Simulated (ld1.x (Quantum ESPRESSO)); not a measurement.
**Pseudopotential generation for oxygen: PAW, LDA (PZ), non-relativistic.**

Input for ld1.x (Quantum ESPRESSO) 7.5:

```
&input
   title='O', zed=8., rel=0, dft='PZ', iswitch=3,
   config='[He] 2s2 2p3',
   nld=2, rlderiv=2.55, eminld=-5.0, emaxld=5.0, deld=0.02
 /
 &inputp
   pseudotype=3, lpaw=.true., tm=.true., lloc=-1, rcloc=0.90,
   nlcc=.true., new_core_ps=.true., rcore=0.80,
   which_augfun='PSQ', rmatch_augfun_nc=.true.,
   file_pseudopw='O.UPF', file_wfcaegen='ae.wfc', file_wfcncgen='nc.wfc', file_beta='beta', file_chi='chi', file_wfcusgen='us.wfc'
 /
4
2S  1  0   2.00   0.00  0.70  0.90  0.0
2S  1  0   0.00  -1.30  0.70  0.90  0.0
2P  2  1   3.00   0.00  1.75  2.35  0.0
2P  2  1   0.00  -1.20  1.75  2.35  0.0
 &test
   configts(1)='2s2 2p3'
 /
```

Command:

```bash
ld1.x < O.in > O.out
```

The program printed (shortened: banner, matrices, multipoles, cross overlaps and the repeated all-electron block are left out):

```
Program LD1 v.7.5
     --------------------------- All-electron run ----------------------------

     O

     atomic number is  8.00
     dft =PZ   lsd =0 sic =0 latt =0  beta=0.20 tr2=1.0E-14
     Exchange-correlation= PZ
                           (   1   1   0   0   0   0   0)
     mesh =1095 r(mesh) =  99.04343 a.u. xmin = -7.00 dx = 0.01250
     1 Ry =  13.60569312 eV

     n l     nl                  e(Ry)          e(Ha)          e(eV)
     1 0     1S 1( 2.00)       -38.9030       -19.4515      -529.3025
     2 0     2S 1( 2.00)        -2.8918        -1.4459       -39.3452
     2 1     2P 1( 3.00)        -1.8077        -0.9038       -24.5945

     final scf error:  2.0E-15 reached in  17 iterations

     Etot =    -147.719198 Ry,     -73.859599 Ha,   -2009.822082 eV

     Ekin =     147.070053 Ry,      73.535026 Ha,    2000.990005 eV
     Encl =    -343.524915 Ry,    -171.762458 Ha,   -4673.894578 eV
     Eh   =      63.367538 Ry,      31.683769 Ha,     862.159277 eV
     Exc  =     -14.631874 Ry,      -7.315937 Ha,    -199.076786 eV

     normalization and overlap integrals

     s(1S/1S) =  1.000000  <r> =   0.2008  <r2> =    0.0545  r(max) =   0.1298
     s(2S/2S) =  1.000000  <r> =   1.0919  <r2> =    1.4332  r(max) =   0.8569
     s(2P/2P) =  1.000000  <r> =   1.1088  <r2> =    1.5709  r(max) =   0.7753

     ------------------------ End of All-electron run ------------------------

     --------------------- Generating PAW atomic setup --------------------

      Generating local potential from pseudized AE potential:
      Matching radius rcloc =   0.9000

      Local pseudo, rcloc= 0.901 Estimated cut-off energy=    29.03 Ry

      Computing core charge for nlcc:

       r > 0.80 : true rho core
      Core charge pseudized with two Bessel functions
      Integrated core pseudo-charge :   0.10
      Wfc-us  2S rcutus= 0.901  Estimated cut-off energy=    55.36 Ry
      Wfc-us  2S rcutus= 0.901  Estimated cut-off energy=    58.43 Ry
      Wfc-us  2P rcutus= 2.329  Estimated cut-off energy=    15.51 Ry
      Wfc-us  2P rcutus= 2.329  Estimated cut-off energy=    28.48 Ry

     Required augmentation: PSQ   radius:    2.350000

     Q pseudized with Bessel functions
     Expected ecutrho=     581.6055 due to l1=  0   l2=  1

     Estimated PAW energy =  -38.919984 Ryd

     ------------------- End of pseudopotential generation -------------------

     Computing logarithmic derivative in   2.55826
     Computing logarithmic derivative in   2.55826
     Computing the partial wave expansion
     R is outside the sphere for l=    0 j= 0.00
     R is outside the sphere for l=    0 j= 0.00
     R is outside the sphere for l=    1 j= 0.00
     R is outside the sphere for l=    1 j= 0.00

     ---------------------- Testing the pseudopotential ----------------------

     O

     atomic number is  8.00   valence charge is  6.00
     dft = SLA  PZ   NOGX NOGC   lsd =0 sic =0 latt =0  beta=0.20 tr2=1.0E-14
     mesh =1095 r(mesh) =  99.04343 xmin = -7.00 dx = 0.01250

     n l     nl             e AE (Ry)        e PS (Ry)    De AE-PS (Ry)
     1 0     2S   1( 2.00)       -2.89182       -2.89182        0.00000
     2 1     2P   1( 3.00)       -1.80766       -1.80766        0.00000

     eps = 5.9E-24  iter =  1

     Etot =    -147.719198 Ry,     -73.859599 Ha,   -2009.822082 eV
     Etotps =   -38.919984 Ry,     -19.459992 Ha,    -529.533360 eV

     Ekin =      32.016251 Ry,      16.008126 Ha,     435.603291 eV
     Encl =     -77.093479 Ry,     -38.546739 Ha,   -1048.910212 eV
     Ehrt =      20.789117 Ry,      10.394559 Ha,     282.850347 eV
     Ecxc =     -14.631874 Ry,      -7.315937 Ha,    -199.076786 eV
     (Ecc =      -0.074232 Ry,      -0.037116 Ha,      -1.009975 eV)

     ---------------------- End of pseudopotential test ----------------------
```

The ghost test of this file was not conclusive. Its overlap operator is not positive definite in a basis up to 400 Ry (lowest eigenvalue p -1.06), so the file is unfit for use: the generalised eigenproblem breaks down once the basis is large enough, and its test numbers describe a broken file.

Generation and configuration tests took about 2.1 s on one core of a shared server CPU.

Transferability test of the new file with ld1.x, input:

```
&input
   title='O', zed=8., rel=0, dft='PZ', iswitch=2,
   config='[He] 2s2 2p3'
 /
 &test
   file_pseudo='O.UPF', nconf=10,
   configts(1)='2s2 2p3',
   configts(2)='2s2 2p4',
   configts(3)='2s2 2p2',
   configts(4)='2s2 2p1',
   configts(5)='2s2 2p0',
   configts(6)='2s0 2p6',
   configts(7)='2s2 2p3.5',
   configts(8)='2s1 2p5',
   configts(9)='2s2 2p3', lsdts(9)=1,
   configts(10)='2s2 2p4', lsdts(10)=1
 /
```

```bash
ld1.x < O.test.in > O.test.out
```

Pseudopotential blocks of its output, shortened (energy terms left out; the distinct warnings before each block abridged to one line each):

```
     ---------------------- Testing the pseudopotential ----------------------

     n l     nl             e AE (Ry)        e PS (Ry)    De AE-PS (Ry)
     1 0     2S   1( 2.00)       -2.89182       -2.89182        0.00000
     2 1     2P   1( 3.00)       -1.80766       -1.80766        0.00000

     eps = 3.6E-21  iter =  1

     Etot =    -147.719198 Ry,     -73.859599 Ha,   -2009.822082 eV
     Etotps =   -38.919984 Ry,     -19.459992 Ha,    -529.533360 eV

     ---------------------- End of pseudopotential test ----------------------

          BEWARE! Errors in PS-KS equations
     Warning: n=1, l=0 expected 0 nodes, found 1
     Warning: n=2, l=1 expected 0 nodes, found 2
     ---------------------- Testing the pseudopotential ----------------------

     n l     nl             e AE (Ry)        e PS (Ry)    De AE-PS (Ry)
     1 0     2S   1( 2.00)       -1.74241       -2.06907        0.32665  !
     2 1     2P   1( 4.00)       -0.67659       -0.67659        0.00000

     eps = 7.8E-26  iter =  6

     Etot =    -148.938663 Ry,     -74.469332 Ha,   -2026.413745 eV
     Etotps =   -15.284977 Ry,      -7.642488 Ha,    -207.962705 eV
     dEtot_ae =      -1.219465 Ry
     dEtot_ps =      23.635007 Ry,   Delta E=     -24.854472 Ry

     ---------------------- End of pseudopotential test ----------------------

          ---------------------- Testing the pseudopotential ----------------------

     n l     nl             e AE (Ry)        e PS (Ry)    De AE-PS (Ry)
     1 0     2S   1( 2.00)       -4.25973       -4.26925        0.00952  !
     2 1     2P   1( 2.00)       -3.18653       -3.19544        0.00891  !

     eps = 3.8E-16  iter = 13

     Etot =    -145.241149 Ry,     -72.620574 Ha,   -1976.106497 eV
     Etotps =   -36.438507 Ry,     -18.219253 Ha,    -495.771144 eV
     dEtot_ae =       2.478050 Ry
     dEtot_ps =       2.481477 Ry,   Delta E=      -0.003427 Ry

     ---------------------- End of pseudopotential test ----------------------

          BEWARE! Errors in PS-KS equations
     ---------------------- Testing the pseudopotential ----------------------

     n l     nl             e AE (Ry)        e PS (Ry)    De AE-PS (Ry)
     1 0     2S   1( 2.00)       -5.80851       -7.51124        1.70273  !
     2 1     2P   1( 1.00)       -4.78011       -4.78011        0.00000

     eps = 7.6E-15  iter = 10

     Etot =    -141.274634 Ry,     -70.637317 Ha,   -1922.139321 eV
     Etotps =   -31.595526 Ry,     -15.797763 Ha,    -429.879034 eV
     dEtot_ae =       6.444564 Ry
     dEtot_ps =       7.324458 Ry,   Delta E=      -0.879894 Ry

     ---------------------- End of pseudopotential test ----------------------

          ---------------------- Testing the pseudopotential ----------------------

     n l     nl             e AE (Ry)        e PS (Ry)    De AE-PS (Ry)
     1 0     2S   1( 2.00)       -7.50911       -7.51124        0.00213
     2 1     2P   1( 0.00)       -6.55987       -6.51621       -0.04365  !

     eps = 2.1E-15  iter =  7

     Etot =    -135.618725 Ry,     -67.809363 Ha,   -1845.186757 eV
     Etotps =   -26.815420 Ry,     -13.407710 Ha,    -364.842381 eV
     dEtot_ae =      12.100473 Ry
     dEtot_ps =      12.104564 Ry,   Delta E=      -0.004090 Ry

     ---------------------- End of pseudopotential test ----------------------

          BEWARE! Errors in PS-KS equations
     ---------------------- Testing the pseudopotential ----------------------

     n l     nl             e AE (Ry)        e PS (Ry)    De AE-PS (Ry)
     1 0     2S   1( 0.00)       -1.80761       -1.80761        0.00000
     2 1     2P   1( 6.00)       -0.73311       -0.73311        0.00000

     eps = 5.7E-30  iter =  3

     Etot =    -146.798328 Ry,     -73.399164 Ha,   -1997.293006 eV
     Etotps =   -12.839141 Ry,      -6.419571 Ha,    -174.685418 eV
     dEtot_ae =       0.920870 Ry
     dEtot_ps =      26.080843 Ry,   Delta E=     -25.159973 Ry

     ---------------------- End of pseudopotential test ----------------------

          ---------------------- Testing the pseudopotential ----------------------

     n l     nl             e AE (Ry)        e PS (Ry)    De AE-PS (Ry)
     1 0     2S   1( 2.00)       -2.28636       -2.28908        0.00272
     2 1     2P   1( 3.50)       -1.20819       -1.21123        0.00304

     eps = 1.4E-15  iter = 10

     Etot =    -148.470484 Ry,     -74.235242 Ha,   -2020.043838 eV
     Etotps =   -39.671779 Ry,     -19.835889 Ha,    -539.762050 eV
     dEtot_ae =      -0.751285 Ry
     dEtot_ps =      -0.751795 Ry,   Delta E=       0.000510 Ry

     ---------------------- End of pseudopotential test ----------------------

          BEWARE! Errors in PS-KS equations
     ---------------------- Testing the pseudopotential ----------------------

     n l     nl             e AE (Ry)        e PS (Ry)    De AE-PS (Ry)
     1 0     2S   1( 1.00)       -1.77584       -1.58988       -0.18596  !
     2 1     2P   1( 5.00)       -0.70567       -0.70567        0.00000

     eps = 3.0E-18  iter =  4

     Etot =    -147.870666 Ry,     -73.935333 Ha,   -2011.882907 eV
     Etotps =   -13.558703 Ry,      -6.779352 Ha,    -184.475553 eV
     dEtot_ae =      -0.151468 Ry
     dEtot_ps =      25.361281 Ry,   Delta E=     -25.512749 Ry

     ---------------------- End of pseudopotential test ----------------------

          ---------------------- Testing the pseudopotential ----------------------

     n l     nl             e AE (Ry)        e PS (Ry)    De AE-PS (Ry)
     1 0     2S   1( 1.00)       -3.02002       -3.02124        0.00122
     2 1     2P   1( 3.00)       -1.93843       -1.93940        0.00097
     1 0     2S   2( 1.00)       -2.62207       -2.62364        0.00157
     2 1     2P   2( 0.00)       -1.53635       -1.53683        0.00049

     eps = 8.6E-16  iter =  9

     Etot =    -148.014056 Ry,     -74.007028 Ha,   -2013.833819 eV
     Etotps =   -39.214615 Ry,     -19.607307 Ha,    -533.542012 eV
     dEtot_ae =      -0.294857 Ry
     dEtot_ps =      -0.294630 Ry,   Delta E=      -0.000227 Ry

     ---------------------- End of pseudopotential test ----------------------

          BEWARE! Errors in PS-KS equations
     ---------------------- Testing the pseudopotential ----------------------

     n l     nl             e AE (Ry)        e PS (Ry)    De AE-PS (Ry)
     1 0     2S   1( 1.00)       -1.82646       -0.72235       -1.10411  !
     2 1     2P   1( 3.00)       -0.75788       -0.61962       -0.13826  !
     1 0     2S   2( 1.00)       -1.60904       -0.44102       -1.16802  !
     2 1     2P   2( 1.00)       -0.55023       -0.92989        0.37966  !

     eps = 2.2E-17  iter = 19

     Etot =    -149.042243 Ry,     -74.521121 Ha,   -2027.823017 eV
     Etotps =   -12.392628 Ry,      -6.196314 Ha,    -168.610287 eV
     dEtot_ae =      -1.323044 Ry
     dEtot_ps =      26.527357 Ry,   Delta E=     -27.850401 Ry

     ---------------------- End of pseudopotential test ----------------------
```
